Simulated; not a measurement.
`O[SiH2]N[SiH2][SiH3]` + `C=C[SiH2]I` → `[SiH3][SiH2]I` + `C=C[SiH2]N[SiH2]O`  (redistribution)

Computed with an electronic-structure code on PBE0-D4/def2-TZVP structures; ΔE is electronic, products minus reactants. CCSD(T)/CBS adds triple-zeta CCSD(T) − MP2 to the extrapolated MP2 energy (def2 sets, frozen cores). Functionals use def2-TZVPP. B3LYP here is the variant with VWN-RPA as its local correlation; programs differ in this. def2 core potentials past Kr. For I outer-core shells are correlated without core-valence functions, which leaves a few kJ/mol of doubt a bond. One conformer a species, not always the lowest.

`O[SiH2]N[SiH2][SiH3]`:

Z-matrix (Å, degrees):
```
Si
N 1 1.717
O 1 1.644 2 114.8
H 1 1.479 2 110.5 3 -116.5
H 1 1.487 2 105.2 3 122.1
Si 2 1.733 1 129.1 3 -104.1
H 2 1.012 1 115.6 3 72.2
H 3 0.958 1 117.7 2 61.8
Si 6 2.343 2 111.3 1 3.9
H 6 1.492 2 110.4 1 123.9
H 6 1.492 2 111.6 1 -118.2
H 9 1.486 6 112.8 2 -70.0
H 9 1.490 6 107.4 2 170.5
H 9 1.489 6 111.0 2 52.4
```

`C=C[SiH2]I`:

Cartesian coordinates in Å:
```
C -1.192 0.131 -1.048
C -0.007 -0.345 -0.673
Si 0.835 0.238 0.866
I 1.069 -1.620 2.447
H -1.688 -0.205 -1.954
H -1.720 0.878 -0.462
H 0.478 -1.099 -1.289
H 2.209 0.729 0.601
H 0.017 1.292 1.513
```

`[SiH3][SiH2]I`:

Z-matrix (Å, degrees):
```
Si
Si 1 2.335
H 1 1.485 2 109.1
H 1 1.488 2 110.3 3 120.1
H 1 1.485 2 109.0 3 -119.7
I 2 2.450 1 107.7 3 59.9
H 2 1.485 1 112.4 3 -58.4
H 2 1.485 1 112.4 3 178.3
```

`C=C[SiH2]N[SiH2]O`:

Cartesian coordinates in Å:
```
C 0.894 0.368 -2.234
C 1.158 0.769 -0.991
Si 1.223 -0.408 0.453
N -0.048 -0.114 1.588
Si -1.734 -0.330 1.310
O -2.015 -0.244 -0.306
H 0.855 1.056 -3.074
H 0.707 -0.678 -2.464
H 1.337 1.831 -0.822
H 1.128 -1.779 -0.116
H 2.506 -0.239 1.187
H 0.224 0.294 2.469
H -2.246 -1.668 1.694
H -2.451 0.709 2.101
H -1.540 0.433 -0.795
```

(1) Is it downhill or uphill in electronic energy at CCSD(T)/CBS, and by how much? (Estimate.)

(2) What do these levels give: r2SCAN-D4, r2SCAN, PBE0, B3LYP, MP2/CBS(def2), CCSD/CBS(def2)? (Best estimate.)

Largest T1 diagnostic among the species: 0.012.

## Answers

(1) The program gave: Downhill: ΔE = -5.6 kJ/mol.

(2) The program gave: r2SCAN-D4 -5.4, r2SCAN -5.2, PBE0 -3.5, B3LYP -4.0, MP2/CBS(def2) -5.8, CCSD/CBS(def2) -5.8 kJ/mol.

Wall-clock times of runs on species here (8 to 15 atoms): PBE0-D4/def2-TZVPP single point (4 runs), 2.6 to 4.2 s each on 2 to 4 threads, plus one NVIDIA H100 GPU for 2 of the runs; r2SCAN-D4/def2-TZVPP single point (4 runs), 4.1 to 7.5 s each on 2 to 4 threads, plus one NVIDIA H100 GPU for 2 of the runs; CCSD(T)/def2-TZVPP single point (4 runs), 12 s to 2.1 min each on 2 to 4 threads, plus one NVIDIA H100 GPU for 2 of the runs; PBE0-D4/def2-TZVP vibrational analysis (2 runs), 1.8 to 2.3 min each on 2 to 4 threads. They ran on AMD EPYC 7R13 or Arm Neoverse V1 (where recorded). Some hosts and some GPUs were shared, and the program was a development build.
